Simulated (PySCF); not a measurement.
ethylene glycol (C2H6O2), singlet, geometry from GFN2-xTB. Base run: HF/def2-SVP run with PySCF.

The PySCF input:
```python
from pyscf import gto, scf

mol = gto.M(
    atom='''
O     1.38862697   -0.50655432    0.02194566
C     0.63163470    0.66843375   -0.19835464
C    -0.80964679    0.23574802   -0.47099206
O    -1.37630039   -0.40343259    0.64080028
H     2.30215418   -0.26736004    0.20373679
H     0.65745438    1.31370296    0.68995200
H     1.01699273    1.22851647   -1.06037086
H    -1.42832720    1.11028504   -0.68117583
H    -0.81625899   -0.43066573   -1.34505395
H    -0.76255508   -1.09967399    0.90702455
''',
    basis='def2-svp',
    verbose=4,
)

mf = scf.RHF(mol)
mf.kernel()
```

Variants of this job, named by their change:

| change | ΔE vs base (mEh) | fitting functions | dipole (D) |
|---|---|---|---|
| base | 0.000 | - | 2.80 |
| auxbasis = cc-pvdz-jkfit | 0.114 | 418 | 2.80 |
| auxbasis = even-tempered beta=2.0 | 0.062 | 628 | 2.80 |
| auxbasis = cc-pvtz-jkfit | 0.040 | 496 | 2.80 |
| auxbasis = def2-universal-jfit | 3.246 | 262 | 2.81 |
| auxbasis = autoaux | 0.175 | 594 | 2.80 |
| auxbasis = def2-universal-jkfit | 0.165 | 412 | 2.80 |
| auxbasis = even-tempered beta=1.6 | 0.041 | 940 | 2.80 |
| only_dfj = on; auxbasis = def2-universal-jfit | -0.283 | 262 | 2.80 |
| auxbasis = def2-svp-ri | -5.270 | 276 | 2.80 |

A fitting set is made for a task (jfit for Coulomb, jkfit for Coulomb and exchange, ri for correlation) and for a family of orbital bases.
